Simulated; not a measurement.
A set of 12 reactions (substitution), with CCSD(T)/CBS values in kJ/mol:

```tsv
reaction	ΔE
`CCB(N)Cl` + `C[NH][InH][Cl]` → `CC[N](C)[InH][Cl]` + `NBCl`	56.7
`C=C(Cl)SC` + `CCO` → `C=C(Cl)OCC` + CH₃SH	18.1
`C#[C][In]([CH3])[CH3]` + `O[SiH3]` → `C#CO[SiH3]` + `[CH3][InH][CH3]`	141.4
`FC/C=C/C(F)F` + `[OH][AlH][OH]` → `[OH][AlH][O]CF` + `C=CC(F)F`	21.2
`C/C=[CH]\[GaH2]` + NH₃ → `C/C=C/N` + `[GaH3]`	59.1
`C/C=[CH]\[GaH2]` + `O[SiH3]` → `[SiH3]O/C=[CH]\[GaH2]` + CH₄	10.4
`CCB(N)F` + `FBS` → `CCSBF` + `NBF`	40.4
`[AlH2][CH2][AlH][GeH3]` + `OCS` → `[AlH2][CH2]OCS` + `[AlH2][GeH3]`	121.8
`C/C(O)=C/N` + HBr → `C/C(O)=C/Br` + NH₃	-11.1
`Cc1cccc(O)c1O` + `CO[SiH](F)S` → `CO[SiH](F)SC` + `Oc1ccccc1O`	21.3
`O=COCCO` + CH₃OH → `COCCOC=O` + H₂O	-14.1
`C/C(F)=C/C(F)F` + `O[Si]O` → `CO[Si]O` + `F/C=C/C(F)F`	87.1
```

Calculated with an electronic-structure code (gas phase, PBE0-D4/def2-TZVP geometries, no zero-point term in ΔE). CBS: MP2 limit from def2 TZ/QZ plus the TZ coupled-cluster correction, frozen cores. This one scheme is used for every species. Double bonds are as drawn, so ΔE can hold a change between cis and trans. DFT in def2-TZVPP. B3LYP here is the variant with VWN-RPA as its local correlation; programs differ in this. Elements past krypton have def2 core potentials. For Br, Ga, Ge, In outer-core shells are correlated without core-valence functions, which leaves a few kJ/mol of doubt a bond. Scalar relativity is left out up to krypton. Each species was taken in one conformer, which may not be the lowest. Close contacts that the SMILES don't draw, and that count in the energies: H···Ga 2.02 Å in `[SiH3]O/C=[CH]\[GaH2]`.

Task: Give the mean, mean absolute and largest difference (level minus CCSD(T)/CBS, kJ/mol) for: r2SCAN-D4, PBE0-D4, B3LYP-D4, B2PLYP, r2SCAN, HF/def2-TZVPP, MP2/def2-TZVPP, SCS-MP2/def2-TZVPP, CCSD/def2-TZVPP, CCSD(T)/def2-TZVPP, HF/def2-QZVPP, MP2/def2-QZVPP, SCS-MP2/def2-QZVPP, CCSD/CBS(def2). (An estimate is asked.)

Result: Computed: 
```tsv
level	mean	mean absolute	largest
r2SCAN-D4	-4.6	6.2	-21.5
PBE0-D4	-4.1	6.2	-26.2
B3LYP-D4	-6.4	7.4	-25.1
B2PLYP	-2.9	5.1	-12.7
r2SCAN	-4.3	6.4	-21.5
HF/def2-TZVPP	-2.9	13.1	21.6
MP2/def2-TZVPP	1.1	2.4	5.7
SCS-MP2/def2-TZVPP	-0.8	2.7	-4.9
CCSD/def2-TZVPP	-0.8	4.0	-7.7
CCSD(T)/def2-TZVPP	-1.5	2.9	-5.6
HF/def2-QZVPP	-3.1	13.1	21.8
MP2/def2-QZVPP	1.9	3.6	6.4
SCS-MP2/def2-QZVPP	0.0	2.2	5.8
CCSD/CBS(def2)	0.7	1.9	4.9
```

The largest T1 diagnostic in the set is 0.015, for `O[Si]O` (customary mark 0.02).

CCSD(T)/CBS is a level of theory with its own doubt, and the functionals carry their triple-zeta basis error, so these figures describe this set and don't rank the functionals.

Wall-clock times of runs on species here (2 to 17 atoms): PBE0-D4/def2-TZVPP single point (45 runs), 0.2 to 12 s each on 2 to 4 threads, plus one NVIDIA H100 GPU for 6 of the runs; r2SCAN-D4/def2-TZVPP single point (45 runs), 0.45 to 15 s each on 2 to 4 threads, plus one NVIDIA H100 GPU for 6 of the runs; CCSD(T)/def2-QZVPP single point (11 runs), 1.4 s to 3.1 min each on 2 to 4 threads; PBE0-D4/def2-TZVP vibrational analysis (39 runs), 0.8 s to 5 min each on 2 to 4 threads, plus one NVIDIA H100 GPU for one of the runs. They ran on various AMD EPYC, Arm Neoverse and Intel Xeon processors (where recorded). Some hosts and some GPUs were shared with other jobs. The program was a development build.
